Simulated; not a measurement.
# Energy profile

The step: BHF₂ ([F][BH][F]) + C₂H₄ (C=C) → C₂H₅BF₂ ([CH3][CH2][B]([F])[F]); bonds formed: B1–C5, H2–C6; bonds broken: B1–H2 (atoms numbered as in the saddle structure below).

| atom | x (Å) | y (Å) | z (Å) |
| --- | --- | --- | --- |
| B1 | -0.6558 | 0.2961 | -0.6497 |
| H2 | -1.3826 | -0.4878 | 0.0424 |
| F3 | -0.5507 | -0.2164 | -1.9131 |
| F4 | -1.1371 | 1.5681 | -0.5076 |
| C5 | 0.9836 | 0.2507 | 0.0919 |
| C6 | 0.1257 | -0.5821 | 0.7917 |
| H7 | 1.6483 | -0.1650 | -0.6521 |
| H8 | 1.1844 | 1.2470 | 0.4596 |
| H9 | 0.1211 | -1.6524 | 0.6196 |
| H10 | -0.3369 | -0.2583 | 1.7170 |

Electronic energies by CCSD(T) at an estimated basis limit (MP2 extrapolated from triple and quadruple zeta, plus CCSD(T) − MP2 in triple zeta), on PBE0-D4/def2-TZVP structures; C2H5BF2, singlet; no counterpoise correction. Basis: def2-TZVPP and def2-QZVPP; cores frozen in the correlated methods. Extrapolation: Hartree–Fock as exp(−7.88 √X), correlation as X^−2.97.

(1) Give the profile in eV, counted from the separated reactants. (To be estimated.)

No T1 diagnostic of these runs exceeds 0.014.

Answers

(1) The calculation gives:
| point | eV |
| --- | --- |
| separated: BHF2 (linked as [F][BH][F]; B1, H2, F3, F4; singlet) + C2H4 (linked as [CH2][CH2]; C5, C6, H7, H8, H9, H10; singlet) | 0.000 |
| start structure | -0.102 |
| saddle | 1.136 |
| end structure | -1.559 |

For scale, one of the runs: CCSD(T)/def2-TZVPP, 225 basis functions (an equivalent command: `dft run in.yaml --threads 4`). Hardware: 4 CPU threads, shared host. Wall time 96 s; peak host memory 4 GiB.
